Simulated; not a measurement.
MoO2(OiPr)2 (C6H14MoO4). The state is a triplet with charge 0. Geometry PBE-D4/def2-SVP, that of the neutral singlet; atoms count from 1.

```xyz
25

Mo    0.334   -0.016    0.289
O     0.222   -0.419    1.944
O     1.977    0.314   -0.036
O    -0.706    1.491   -0.090
C    -0.511    2.916   -0.128
C     0.424    3.282   -1.276
C    -0.025    3.411    1.232
H    -1.524    3.333   -0.328
H     1.431    2.845   -1.112
H     0.531    4.383   -1.352
H     0.029    2.905   -2.240
H    -0.714    3.088    2.037
H     0.986    3.010    1.452
H     0.033    4.518    1.246
O    -0.267   -1.445   -0.757
C    -0.357   -2.875   -0.626
C    -1.384   -3.235    0.442
C     1.028   -3.460   -0.359
H    -0.716   -3.226   -1.620
H    -1.060   -2.862    1.435
H    -1.505   -4.336    0.507
H    -2.370   -2.792    0.204
H     1.748   -3.139   -1.138
H     1.407   -3.125    0.630
H     0.989   -4.567   -0.355
```

In the def2 sets Mo takes a core potential; there is no spin–orbit coupling. At PBE0-D4/def2-TZVP a singlet of charge 0 lies 3.89 eV below the triplet at the same geometry.

(1) Estimate the Mulliken populations from the PBE0/def2-TZVP orbitals of the program.

(2) Where does the spin sit?

(3) And the Mayer bond orders between bonded heavy atoms (over 0.3)?

Results:

(1) 
| atom | charge (e) | spin (α − β) | d electrons |
| --- | --- | --- | --- |
| Mo1 | 1.55 | 0.57 | 3.80 |
| O2 | -0.45 | 0.67 | – |
| O3 | -0.45 | 0.67 | – |
| O4 | -0.57 | 0.03 | – |
| C5 | 0.14 | 0.01 | – |
| C6 | -0.39 | 0.00 | – |
| C7 | -0.38 | 0.00 | – |
| H8 | 0.09 | 0.00 | – |
| H9 | 0.14 | 0.00 | – |
| H10 | 0.12 | 0.00 | – |
| H11 | 0.14 | 0.00 | – |
| H12 | 0.14 | 0.00 | – |
| H13 | 0.13 | 0.00 | – |
| H14 | 0.12 | 0.00 | – |
| O15 | -0.57 | 0.03 | – |
| C16 | 0.14 | 0.01 | – |
| C17 | -0.39 | 0.00 | – |
| C18 | -0.38 | 0.00 | – |
| H19 | 0.09 | 0.00 | – |
| H20 | 0.14 | 0.00 | – |
| H21 | 0.12 | 0.00 | – |
| H22 | 0.14 | 0.00 | – |
| H23 | 0.14 | 0.00 | – |
| H24 | 0.13 | 0.00 | – |
| H25 | 0.12 | 0.00 | – |
Mulliken values and Mayer orders depend strongly on the basis.

(2) Summed by element: Mo 0.57, O 1.40, C 0.02, H 0.00, of 2 unpaired in all. Largest on single atoms: O3 0.67, O2 0.67, Mo1 0.57.

(3) Mo1–O2 1.45 (1.71 Å); Mo1–O3 1.45 (1.71 Å); Mo1–O4 0.90 (1.87 Å); Mo1–O15 0.90 (1.87 Å); O4–C5 0.91 (1.44 Å); C5–C6 0.99 (1.53 Å); C5–C7 1.00 (1.53 Å); O15–C16 0.91 (1.44 Å); C16–C17 0.99 (1.53 Å); C16–C18 1.00 (1.53 Å).
